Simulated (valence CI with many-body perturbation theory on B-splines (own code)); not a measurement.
## E1 line list for No71+

Computed by valence CI with perturbative core correlation (CI+MBPT): three valence electrons over a frozen Dirac-Fock core [Ar] 3d10, radial functions for each j: 11 s, 11 p, 10 d, 8 f, 5 g, 2 h, with the one-electron correlation potential Σ1, the two-electron term Σ2, the three-electron term Σ3, Breit, model QED; selected CI, second order for the rest, scaled by the run's own slope (own B-spline code, finite nucleus).

No measured spectrum was set against this ion. As an estimate, large intervals hold to a few tenths of a per cent, small ones and those within an open d or f shell to about a per cent.

Lines 151 to 200 of 554 in falling wavelength, among levels below 2386.6 eV, chosen from the strongest by gf and those to the six lowest levels. Wavelengths and rates use the calculated energies. Electric multipoles are in the length gauge, E1 and E2 with the static RPA response of the core. Weak lines are less certain than strong ones. Lines between different terms over intervals too small for the method are left out, as are lines whose strength nearly cancels. The highest levels of a list are the least certain.

Levels are named by their leading jj configuration (3d3/2^4 stands for four electrons in 3d with j = 3/2), which in mixed levels can hold well under half, so a name can repeat and another be missing. Letters in brackets count levels of one name in rising energy.

```csv
λ vac (nm),Upper,Lower,A (s⁻¹),log gf,Branch %
3.416,(4s 4d3/2 4d5/2) J=1/2,(4s 4p3/2 4d3/2) J=1/2 [b],1.03e+12,-0.44,6.2
3.416,(4s 4d5/2 4f5/2) J=5/2 [b],(4s 4p3/2 4f5/2) J=5/2 [b],3.67e+11,-0.41,13.5
3.411,(4s 4p1/2 4d5/2) J=3/2,(4s 4p1/2 4p3/2) J=1/2,1.01e+12,-0.15,48.6
3.411,(4s 4d5/2 4f5/2) J=11/2,(4s 4p3/2 4f5/2) J=9/2,1.90e+12,0.60,74.2
3.410,(4p1/2 4d3/2 4d5/2) J=7/2 [a],(4p1/2 4p3/2 4d3/2) J=5/2 [a],3.65e+11,-0.29,20.8
3.409,(4s 4d5/2 4f7/2) J=5/2 [b],(4s 4p3/2 4f7/2) J=5/2 [b],4.50e+11,-0.33,18.2
3.408,(4s 4d5/2 4f7/2) J=13/2,(4s 4p3/2 4f7/2) J=11/2,1.25e+12,0.48,100.0
3.407,(4s 4p1/2 4d5/2) J=5/2 [b],(4s 4p1/2 4p3/2) J=3/2 [b],9.75e+11,0.01,75.1
3.397,(4s 4d5/2 4f5/2) J=1/2 [b],(4s 4p3/2 4f5/2) J=3/2 [b],1.46e+12,-0.30,47.5
3.389,(4s 4d5/2 4f5/2) J=3/2 [b],(4s 4p3/2 4f5/2) J=5/2 [b],4.94e+11,-0.47,18.0
3.388,(4s 4d5/2^2) J=3/2,(4s 4p3/2 4d5/2) J=1/2,8.53e+11,-0.23,24.9
3.386,(4s 4d5/2 4f7/2) J=7/2 [a],(4s 4p3/2 4f7/2) J=5/2 [a],5.83e+11,-0.10,31.0
3.385,(4s 4p1/2 4d5/2) J=3/2,(4s 4p1/2 4p3/2) J=3/2 [b],2.98e+11,-0.69,14.4
3.383,(4s 4d5/2 4f7/2) J=9/2 [a],(4s 4p3/2 4f7/2) J=7/2 [a],2.95e+11,-0.30,16.3
3.383,(4p1/2 4d3/2 4d5/2) J=5/2 [a],(4p1/2 4p3/2 4d3/2) J=5/2 [a],5.60e+11,-0.24,26.3
3.382,(4s 4d5/2 4f7/2) J=3/2 [a],(4s 4p3/2 4f7/2) J=3/2,1.03e+12,-0.15,47.5
3.380,(4s 4d5/2^2) J=1/2,(4s 4p3/2 4d5/2) J=3/2 [b],1.61e+12,-0.26,50.6
3.379,(4s 4d5/2 4f5/2) J=9/2 [a],(4s 4p3/2 4f5/2) J=7/2 [a],1.40e+12,0.38,58.3
3.378,(4s 4d3/2 4d5/2) J=3/2 [b],(4s 4p3/2 4d3/2) J=3/2 [b],8.35e+11,-0.24,6.3
3.378,(4s 4d3/2 4d5/2) J=5/2 [a],(4s 4p3/2 4d3/2) J=5/2 [a],4.18e+11,-0.37,4.9
3.374,(4p1/2 4d3/2 4d5/2) J=3/2 [a],(4p1/2 4p3/2 4d3/2) J=3/2 [a],7.34e+11,-0.30,41.5
3.373,(4s 4d5/2^2) J=9/2,(4s 4p3/2 4d5/2) J=7/2 [a],1.52e+12,0.41,44.5
3.365,(4p1/2^2 4d5/2) J=5/2,(4p1/2^2 4p3/2) J=3/2,1.08e+12,0.04,79.7
3.364,(4p1/2 4d5/2^2) J=1/2,(4p1/2 4p3/2 4d5/2) J=1/2,6.95e+11,-0.63,26.2
3.362,(4p1/2 4p3/2 4d5/2) J=3/2 [b],(4p1/2 4p3/2^2) J=1/2,1.12e+12,-0.12,12.9
3.361,(4p1/2 4d5/2^2) J=1/2,(4p1/2 4p3/2 4d5/2) J=3/2 [b],1.79e+12,-0.22,67.4
3.360,(4s 4d5/2 4f5/2) J=7/2 [a],(4s 4p3/2 4f5/2) J=5/2 [a],1.34e+12,0.26,51.4
3.359,(4p1/2 4p3/2 4d5/2) J=1/2,(4p1/2 4p3/2^2) J=1/2,1.42e+12,-0.32,20.4
3.355,(4p1/2 4d3/2 4d5/2) J=3/2 [b],(4p1/2 4p3/2 4d3/2) J=3/2 [b],5.55e+11,-0.43,4.2
3.355,(4s 4d5/2 4f7/2) J=5/2 [b],(4s 4p3/2 4f7/2) J=7/2 [b],2.55e+11,-0.59,10.3
3.354,(4s 4d5/2 4f7/2) J=5/2 [a],(4s 4p3/2 4f7/2) J=5/2 [a],5.41e+11,-0.26,26.2
3.353,(4s 4p3/2 4d5/2) J=5/2 [a],(4s 4p3/2^2) J=5/2,1.01e+12,0.01,32.2
3.353,(4p1/2 4d3/2 4d5/2) J=1/2,(4p1/2 4p3/2 4d3/2) J=1/2 [a],1.09e+12,-0.43,69.3
3.350,(4s 4d5/2 4f7/2) J=3/2 [b],(4s 4p3/2 4f7/2) J=5/2 [b],1.07e+12,-0.14,43.9
3.349,(4s 4d5/2 4f5/2) J=9/2 [a],(4s 4d3/2 4d5/2) J=7/2 [b],2.94e+11,-0.31,12.2
3.348,(4s 4p3/2 4d5/2) J=1/2,(4s 4p3/2^2) J=1/2,1.53e+12,-0.29,69.5
3.348,(4s 4p1/2 4f5/2) J=5/2 [b],(4s 4p1/2 4d3/2) J=3/2 [b],6.33e+11,-0.19,62.4
3.336,(4s 4d5/2 4f7/2) J=9/2 [b],(4s 4p3/2 4f7/2) J=9/2 [b],3.49e+11,-0.23,13.5
3.336,(4s 4d5/2 4f5/2) J=5/2 [a],(4s 4p3/2 4f5/2) J=3/2 [a],7.97e+11,-0.10,30.1
3.329,(4s 4d5/2 4f7/2) J=9/2 [b],(4s 4p3/2 4f7/2) J=7/2 [b],3.52e+11,-0.23,13.7
3.328,(4s 4p1/2 4d5/2) J=7/2,(4s 4p1/2 4p3/2) J=5/2,1.13e+12,0.18,95.9
3.327,(4s 4d5/2^2) J=5/2,(4s 4p3/2 4d5/2) J=3/2 [a],3.79e+11,-0.42,11.3
3.325,(4s 4d5/2^2) J=1/2,(4s 4p3/2 4d5/2) J=1/2,8.57e+11,-0.55,26.9
3.325,(4s 4d5/2 4f5/2) J=3/2 [a],(4s 4p3/2 4f5/2) J=1/2,4.58e+11,-0.52,16.8
3.319,(4p1/2 4p3/2 4f5/2) J=5/2 [b],(4p1/2 4p3/2 4d3/2) J=3/2 [b],1.38e+12,0.13,12.8
3.318,(4s 4d5/2 4f5/2) J=5/2 [b],(4s 4d3/2 4d5/2) J=3/2 [b],3.61e+11,-0.45,13.3
3.317,(4p1/2 4p3/2 4f5/2) J=3/2 [b],(4p1/2 4p3/2 4d3/2) J=1/2 [b],9.27e+11,-0.21,10.1
3.317,(4s^2 4d5/2) J=5/2,(4s^2 4p3/2) J=3/2,1.42e+12,0.15,100.0
3.317,(4s 4d5/2^2) J=7/2,(4s 4p3/2 4d5/2) J=7/2 [b],6.15e+11,-0.09,15.3
3.316,(4s 4d5/2 4f7/2) J=11/2 [a],(4s 4p3/2 4f7/2) J=9/2 [a],3.13e+11,-0.21,20.9
```

Timing: the run behind this took 2 min on one thread of Arm Neoverse V1. The host was shared with other jobs, which can slow a run.
